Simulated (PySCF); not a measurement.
Species: CF3CH(OH)Ph, C8H7F3O.
Atom-mapped SMILES: `[OH:1][C@@H:2]([c:3]1[cH:4][cH:5][cH:6][cH:7][cH:8]1)[C:9]([F:10])([F:11])[F:12]` (hydrogens: H13 on O1; H14 on C2; H15 on C4; H16 on C5; H17 on C6; H18 on C7; H19 on C8)

The same species was optimised twice, with GFN2-xTB and with PBE0-D3(BJ)/def2-SVP (PySCF), and the same property calculations (PySCF, gas phase) were run on both structures.

| coordinate | GFN2-xTB | PBE0-D3(BJ)/def2-SVP | change |
| --- | --- | --- | --- |
| C2–C9 (Å) | 1.541 | 1.529 | -0.012 |
| C5–C6 (Å) | 1.384 | 1.394 | +0.010 |
| C6–C7 (Å) | 1.385 | 1.394 | +0.009 |
| C4–C5 (Å) | 1.384 | 1.393 | +0.009 |
| C7–C8 (Å) | 1.383 | 1.393 | +0.010 |
| C3–C4 (Å) | 1.387 | 1.396 | +0.009 |
| C3–C8 (Å) | 1.388 | 1.397 | +0.009 |
| C9–F10 (Å) | 1.339 | 1.331 | -0.008 |
| C9–F11 (Å) | 1.334 | 1.327 | -0.007 |
| C2–C3 (Å) | 1.511 | 1.506 | -0.005 |
| O1–C2 (Å) | 1.397 | 1.394 | -0.003 |
| C9–F12 (Å) | 1.350 | 1.347 | -0.003 |
| C3–C2–C9 (°) | 108.6 | 110.9 | +2.3 |
| C2–C9–F12 (°) | 110.6 | 109.1 | -1.5 |
| F10–C9–F12 (°) | 106.5 | 107.6 | +1.1 |
| F10–C9–F11 (°) | 107.3 | 108.4 | +1.1 |
| F11–C9–F12 (°) | 106.5 | 107.3 | +0.8 |
| C2–C9–F11 (°) | 113.4 | 112.6 | -0.8 |
| O1–C2–C9 (°) | 110.0 | 109.2 | -0.8 |
| O1–C2–C3 (°) | 110.8 | 110.3 | -0.5 |
| O1–C2–C3–C4 (°) | 32 | 27 | -5 |
| O1–C2–C9–F10 (°) | 174 | 173 | -1 |

Rotational constants: A = 1874, B = 631.1, C = 579.6 MHz (GFN2-xTB) against A = 1894, B = 628.7, C = 567.5 MHz (PBE0-D3(BJ)/def2-SVP). Point groups within 0.08 Å: C1 and C1.

On the GFN2-xTB structure: HOMO (eV) -7.48 [PBE0/pcSseg-1]; LUMO (eV) -0.52 [PBE0/pcSseg-1]; dipole (D) 1.41 [PBE0/pcSseg-1]; GIAO shielding of O1 (ppm) 301.8 [PBE0/pcSseg-1]; GIAO shielding of C2 (ppm) 107.9 [PBE0/pcSseg-1]; GIAO shielding of C3 (ppm) 47.8 [PBE0/pcSseg-1]; GIAO shielding of C4/C8 (mean) (ppm) 52.8 [PBE0/pcSseg-1]; GIAO shielding of C5/C7 (mean) (ppm) 53.2 [PBE0/pcSseg-1]; GIAO shielding of C6 (ppm) 51.9 [PBE0/pcSseg-1]; GIAO shielding of C9 (ppm) 52.9 [PBE0/pcSseg-1]; GIAO shielding of F10/F11/F12 (mean) (ppm) 267.5 [PBE0/pcSseg-1].

Q: What do these properties become on the PBE0-D3(BJ)/def2-SVP structure?

A: 
| property | level | on GFN2-xTB | on PBE0-D3(BJ)/def2-SVP | change |
| --- | --- | --- | --- | --- |
| HOMO (eV) | PBE0/pcSseg-1 | -7.48 | -7.43 | +0.05 |
| LUMO (eV) | PBE0/pcSseg-1 | -0.52 | -0.55 | -0.03 |
| dipole (D) | PBE0/pcSseg-1 | 1.41 | 1.18 | -0.23 |
| energy, GFN2-xTB geometry as zero (kcal/mol) | PBE0/pcSseg-1 | 0.0 | -0.5 | -0.5 |
| GIAO shielding of O1 (ppm) | PBE0/pcSseg-1 | 301.8 | 303.8 | +2.0 |
| GIAO shielding of C2 (ppm) | PBE0/pcSseg-1 | 107.9 | 109.2 | +1.3 |
| GIAO shielding of C3 (ppm) | PBE0/pcSseg-1 | 47.8 | 46.5 | -1.3 |
| GIAO shielding of C4/C8 (mean) (ppm) | PBE0/pcSseg-1 | 52.8 | 50.8 | -2.0 |
| GIAO shielding of C5/C7 (mean) (ppm) | PBE0/pcSseg-1 | 53.2 | 50.8 | -2.4 |
| GIAO shielding of C6 (ppm) | PBE0/pcSseg-1 | 51.9 | 49.4 | -2.5 |
| GIAO shielding of C9 (ppm) | PBE0/pcSseg-1 | 52.9 | 54.6 | +1.7 |
| GIAO shielding of F10/F11/F12 (mean) (ppm) | PBE0/pcSseg-1 | 267.5 | 272.6 | +5.1 |

The heavy atoms differ by 0.070 Å rms after alignment. Among bonds between heavy atoms C2–C9 changes most (-0.012 Å). Changes are differences of the printed values. Neither structure is proved a minimum here.

The values belong to the conformer `[OH:1][C@@H:2]([c:3]1[cH:4][cH:5][cH:6][cH:7][cH:8]1)[C:9]([F:10])([F:11])[F:12]`: O1–C2–C3–C4 27°, O1–C2–C9–F10 173°, H–O1–C2–C3 -174°.

Wall-clock times with 19 atoms in the input: PBE0/pcSseg-1 NMR shielding (2 runs), 28 to 48 s each on 1 to 2 threads; PBE0-D3(BJ)/def2-SVP geometry optimisation, 2.2 min on 2 threads. They ran on Intel Xeon Platinum 8375C (where recorded). This isn't a like-for-like benchmark. Some hosts were shared with other jobs, which can slow a run.
